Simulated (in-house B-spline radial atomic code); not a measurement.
Atomic self-consistent-field run: Ac6+ (an excited or competing configuration). Level of theory: Dirac-Hartree-Fock, average of configuration, Fermi nucleus of rms radius 5.66974 fm; calculated with an all-electron radial atomic-structure program (B-spline basis).

Command:
```bash
python run_scf.py task.json out
```
Settings (nuclear radius in fm, mass in u):
```
Z                89
configuration    [Xe] 4f14 5d9 6s2 6p3 6f1
hamiltonian      dirac
method           hf
spin_polarised   False
nucleus          fermi
rms_radius       5.66974
atomic_mass      227.02775
speed_of_light   137.035999084
```

Output (hartree, bohr):
```
 radial grid: 68 intervals, B-splines of order 8, outer radius 28.6567 bohr

 iter        energy (Eh)    residual
    1      -25740.472391    1.45e+00
    2      -25749.398672    2.63e-01
    3      -25750.253347    8.52e-02
    4      -25750.328224    3.14e-02
    5      -25750.340076    6.95e-03
    6      -25750.340683    1.80e-03
    7      -25750.340724    1.83e-04
    8      -25750.340724    2.89e-05
    9      -25750.340724    1.10e-06
   10      -25750.340724    1.69e-07

 total energy                    -25750.34072
 kinetic                           30961.0399
 electron-nucleus                 -65716.0392
 electron-electron                  9004.6586

 first-order corrections (not in the total)
   Gaunt                            37.2284
   retardation                      -3.9351
   frequency dependence             -0.8513
   self-energy                      29.4027
   Uehling                          -6.9789
   Wichmann-Kroll                    0.3572
   recoil                            0.0360

 orbital      occ     eigenvalue          <r>       <r^2>       <1/r>     <1/r^3>       <r^4>       r_max    small
 1s1/2      2.000     -3954.1133    0.0143322 0.000287323     115.579           - 2.33682e-07    0.008619  1.18e-01
 2s1/2      2.000      -738.2931    0.0594292  0.00425367     29.0303           - 3.22267e-05     0.05102  2.76e-02
 2p1/2      2.000      -710.1776    0.0483947  0.00295882     28.9402           - 1.87067e-05     0.03678  2.77e-02
 2p3/2      4.000      -590.5969    0.0581755  0.00412498     21.9196     31263.4 3.34847e-05     0.04529  2.37e-02
 3s1/2      2.000      -189.2391     0.154432   0.0274518     10.6092           -  0.00114552      0.1437  9.45e-03
 3p1/2      2.000      -176.5253     0.145519   0.0248037     10.5044           -  0.00098231      0.1334  9.39e-03
 3p3/2      4.000      -148.9177     0.163104    0.030941     8.66167     7671.89  0.00150384      0.1503  8.24e-03
 3d3/2      4.000      -128.6957     0.141175   0.0233976     8.54389     1352.75 0.000967609      0.1161  8.10e-03
 3d5/2      6.000      -123.0464     0.146423   0.0250423     8.15873     1062.64  0.00109437      0.1207  7.80e-03
 4s1/2      2.000       -50.8046      0.33723    0.128436     4.52475           -   0.0236491      0.3208  3.35e-03
 4p1/2      2.000       -45.0959     0.336567    0.128948     4.41282           -   0.0244007      0.3175  3.25e-03
 4p3/2      4.000       -37.9305     0.370802    0.156204     3.80154     1989.73   0.0356742      0.3499  2.85e-03
 4d3/2      4.000       -28.7437     0.370005     0.15785     3.60879       326.7   0.0386636       0.339  2.63e-03
 4d5/2      6.000       -27.4044     0.380715    0.166882     3.47468     250.457   0.0431035      0.3488  2.52e-03
 5s1/2      2.000       -13.5717     0.715913    0.572029     1.96168           -     0.45833      0.6759  1.01e-03
 5p1/2      2.000       -11.3070     0.748867    0.628778      1.8515           -    0.564827      0.6987  9.22e-04
 5p3/2      4.000        -9.6795     0.822207    0.757327     1.63549     433.359    0.818621      0.7664  7.92e-04
 4f5/2      6.000       -15.3220     0.374746    0.164938     3.18414      59.737   0.0491469      0.3006  2.16e-03
 4f7/2      8.000       -14.9886     0.380149    0.169576     3.13379     56.2004   0.0518338      0.3049  2.12e-03
 5d3/2      3.600        -6.2795      0.92345    0.964928     1.42843     59.4557     1.38799      0.8357  6.31e-04
 5d5/2      5.400        -6.0350     0.950064      1.0207      1.3801     44.9971     1.55084      0.8595  5.99e-04
 6s1/2      2.000        -4.1903      1.50932      2.5271    0.878705           -       8.809       1.423  2.78e-04
 6p1/2      1.000        -3.4976      1.63337     2.96458    0.806788           -     12.2052       1.533  2.43e-04
 6p3/2      2.000        -3.1480      1.77753     3.50564    0.728692     93.2666     16.9628       1.675  2.09e-04
 6f5/2      0.429        -1.2588      3.37743     12.7987    0.389674     1.12487     228.708       3.256  7.53e-05
 6f7/2      0.571        -1.2538       3.3948     12.9324    0.387675     1.07255     233.401       3.277  7.47e-05
```

Time taken, with all properties: 1.5 s on 1 thread of Arm Neoverse V2, on a shared host.

For the Dirac Hamiltonian the kinetic term is c α·p + (β - 1)c².
